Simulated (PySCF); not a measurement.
Match the calculated data to a structure.

All candidates are C6H9NO2.

| technique | computed result |
| --- | --- |
| Dipole | 4.26 D [PBE0/pcSseg-1] |
| NMR, other nuclei | isotropic shieldings of nuclei other than C and H, by class: -43 (1 N), 267 (1 O), 282 (1 O) ppm [GIAO PBE0/pcSseg-1] |
| 13C NMR | chemical shifts (computed TMS as zero) by class: 120.5 (1 C), 76.0 (1 C), 75.5 (1 C), 73.8 (1 C), 65.3 (1 C), 18.6 (1 C) ppm [GIAO PBE0/pcSseg-1] |
| Rotational structure | rotational constants A, B, C: 4.579, 1.006, 0.867 GHz [GFN2-xTB] |
| 1H NMR | chemical shifts (computed TMS as zero) by class: 4.20 (1 H), 4.03 (1 H), 3.97 (1 H), 3.82 (1 H), 3.68 (1 H), 3.36 (1 H), 1.07 (3 H) ppm [GIAO PBE0/pcSseg-1] |

Electronic properties: PySCF, gas phase, density fitting. Levels stand in brackets. The structure is a single GFN2-xTB conformer in the gas phase; no vibrational or solvent corrections. NMR classes are plain means over equivalent atoms (diastereotopic ones count apart unless rotation or inversion swaps them), as if these changed places fast.

Task: Which candidate is it?
A. `CCCOC(=O)CC#N`
B. `O=CN[C@@H]1C=C[C@@H]1CO`
C. `C[C@@H]1CO[C@@H](C#N)CO1`

Result: C. It is `C[C@@H]1CO[C@@H](C#N)CO1`. Numbering: `[CH3:1][C@@H:2]1[CH2:3][O:4][C@@H:5]([C:6]#[N:7])[CH2:8][O:9]1`. Its formula, C6H9NO2, gives 3 degrees of unsaturation: 1 ring and 2 π bonds in the structure found. 6 carbons fall into 6 classes; from least to most shielded: nitrile carbon [C6] (120.5 ppm), ring sp3 carbon bound to oxygen [C3] (76.0 ppm), ring sp3 carbon bound to oxygen [C2] (75.5 ppm), ring sp3 carbon bound to oxygen [C8] (73.8 ppm), ring sp3 carbon bound to oxygen [C5] (65.3 ppm), methyl carbon [C1] (18.6 ppm). Hydrogen classes from least to most shielded: 1 H on an sp3 carbon bound to oxygen, C5 (4.20 ppm), 1 H on an sp3 carbon bound to oxygen, C8 (4.03 ppm), 1 H on an sp3 carbon bound to oxygen, C8 (3.97 ppm), 1 H on an sp3 carbon bound to oxygen, C3 (3.82 ppm), 1 H on an sp3 carbon bound to oxygen, C2 (3.68 ppm), 1 H on an sp3 carbon bound to oxygen, C3 (3.36 ppm), 3 H on a methyl carbon, C1 (1.07 ppm, a mean of values up to 0.7 ppm apart in this geometry). The other shieldings belong to: -43 ppm, nitrile nitrogen [N7]; 267 ppm, cyclic ether oxygen [O9]; 282 ppm, cyclic ether oxygen [O4]. The optimised geometry has point group C1 and is an asymmetric top.

The others, at the same levels:
- `CCCOC(=O)CC#N` fails: its computed 13C shifts are 170.1 (1 C), 118.5 (1 C), 71.4 (1 C), 26.5 (1 C), 25.7 (1 C), 10.9 (1 C) ppm, 1H shifts are 4.26 (2 H), 3.12 (2 H), 1.73 (2 H), 0.95 (3 H) ppm and smallest rotational constant is 0.680 GHz (against 0.867 GHz).
- `O=CN[C@@H]1C=C[C@@H]1CO` fails: its computed 13C shifts are 161.0 (1 C), 156.7 (1 C), 142.8 (1 C), 64.2 (1 C), 54.6 (1 C), 51.4 (1 C) ppm, 1H shifts are 8.28 (1 H), 6.66 (1 H), 6.53 (1 H), 6.19 (1 H), 5.72 (1 H), 4.22 (1 H), 3.91 (1 H), 3.22 (1 H), 0.70 (1 H) ppm and rotational constant A is 2.752 GHz (against 4.579 GHz).

Each candidate is one conformer, not necessarily the lowest. The conformers computed, where there is a choice (atom-mapped SMILES and torsion angles):
- `[CH3:1][CH2:2][CH2:3][O:4][C:5](=[O:6])[CH2:7][C:8]#[N:9]`: C1–C2–C3–O4 -177°, C2–C3–O4–C5 -82°, C3–O4–C5–O6 0°, O4–C5–C7–C8 77°
- `[O:1]=[CH:2][NH:3][C@@H:4]1[CH:5]=[CH:6][C@@H:7]1[CH2:8][OH:9]`: O1–C2–N3–C4 3°, C2–N3–C4–C5 -129°, C6–C7–C8–O9 -46°, H–O9–C8–C7 58°

The conformers of `C[C@@H]1CO[C@@H](C#N)CO1` aren't listed.

Cost: 4 timed runs behind this (inputs of 18 atoms) took 33 to 97 s of wall time each, on one thread of Intel Xeon Platinum 8488C or Intel Xeon at 2.5 GHz (where recorded). Some hosts were shared with other jobs.
